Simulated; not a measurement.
Two structures, one formula

The two ends of one reaction step of CH7NO2Si, singlet (PBE0-D4/def2-TZVP).

A:

H1  (1.696, -1.227, -0.513)
Si2  (0.727, -0.785, 0.507)
C3  (-0.835, 0.087, -0.264)
N4  (-1.981, -0.601, -0.105)
O5  (-0.824, 1.165, -0.850)
H6  (0.846, 1.602, -0.847)
O7  (1.778, 1.420, -0.597)
H8  (1.288, -0.028, 1.646)
H9  (0.119, -2.026, 1.095)
H10  (-2.838, -0.225, -0.481)
H11  (-1.994, -1.483, 0.374)
H12  (2.017, 2.102, 0.034)
(Å)

B:

```json
{"atom": "H1", "x (Å)": "2.0550", "y (Å)": "0.4694", "z (Å)": "-0.7693"}
{"atom": "Si2", "x (Å)": "0.7548", "y (Å)": "-1.1700", "z (Å)": "0.4767"}
{"atom": "C3", "x (Å)": "-0.7651", "y (Å)": "-0.1257", "z (Å)": "-0.0592"}
{"atom": "N4", "x (Å)": "-1.9879", "y (Å)": "-0.6180", "z (Å)": "-0.1451"}
{"atom": "O5", "x (Å)": "-0.6780", "y (Å)": "1.0975", "z (Å)": "-0.5100"}
{"atom": "H6", "x (Å)": "0.2835", "y (Å)": "1.3659", "z (Å)": "-0.5688"}
{"atom": "O7", "x (Å)": "1.9042", "y (Å)": "1.4385", "z (Å)": "-0.8006"}
{"atom": "H8", "x (Å)": "0.9934", "y (Å)": "-0.3278", "z (Å)": "1.7129"}
{"atom": "H9", "x (Å)": "-0.0622", "y (Å)": "-2.2928", "z (Å)": "1.0781"}
{"atom": "H10", "x (Å)": "-2.7300", "y (Å)": "-0.0929", "z (Å)": "-0.5839"}
{"atom": "H11", "x (Å)": "-2.1750", "y (Å)": "-1.5313", "z (Å)": "0.2276"}
{"atom": "H12", "x (Å)": "2.4073", "y (Å)": "1.7872", "z (Å)": "-0.0586"}
```

Program: an electronic-structure code. Basis: def2-TZVPP. Cores are frozen in the correlated methods. B3LYP uses VWN-RPA correlation.

(1) Which structure is lower at CCSD(T), and by how much? (An estimate is asked for; the value comes from the calculation.)

T1 diagnostic: at most 0.017.

Answers

(1) The calculation gives: A, by 1.243 eV (electronic energy, against the other). By their contacts, A is a complex of CH₅NOSi ([NH2][C]([O])[SiH3]) + H₂O and B is a complex of CH₅NOSi ([NH2][C]([OH])[SiH2]) + H₂O.

All methods give the same order:

```json
{"method": "SPW92", "E(B) − E(A) (eV)": "0.836"}
{"method": "PBE-D4", "E(B) − E(A) (eV)": "1.008"}
{"method": "BLYP-D4", "E(B) − E(A) (eV)": "1.127"}
{"method": "r2SCAN-D4", "E(B) − E(A) (eV)": "1.134"}
{"method": "B97M-V", "E(B) − E(A) (eV)": "1.080"}
{"method": "PBE0-D4", "E(B) − E(A) (eV)": "1.077"}
{"method": "B3LYP-D4", "E(B) − E(A) (eV)": "1.176"}
{"method": "r2SCAN0-D4", "E(B) − E(A) (eV)": "1.159"}
{"method": "BHLYP-D4", "E(B) − E(A) (eV)": "1.266"}
{"method": "CAM-B3LYP-D4", "E(B) − E(A) (eV)": "1.244"}
{"method": "wB97X-V", "E(B) − E(A) (eV)": "1.299"}
{"method": "wB97M-V", "E(B) − E(A) (eV)": "1.189"}
{"method": "B2PLYP", "E(B) − E(A) (eV)": "1.273"}
{"method": "PBE-QIDH", "E(B) − E(A) (eV)": "1.229"}
{"method": "RPA on PBE", "E(B) − E(A) (eV)": "1.262"}
{"method": "HF", "E(B) − E(A) (eV)": "1.426"}
{"method": "MP2", "E(B) − E(A) (eV)": "1.372"}
{"method": "CCSD", "E(B) − E(A) (eV)": "1.269"}
{"method": "CCSD(T)", "E(B) − E(A) (eV)": "1.243"}
```

Labels in which every atom is bracketed show which atoms are joined, not bond orders.

For scale, one of the runs: CCSD(T)/def2-TZVPP, 264 basis functions, launched by `dft run in.yaml --threads 8 --pin off --events-out ev --progress --plain --max-ram 19148MiB`. The run took 2.4 min on 8 CPU threads of an Arm Neoverse V1 (shared host), with 6.7 GiB of host memory at its peak.
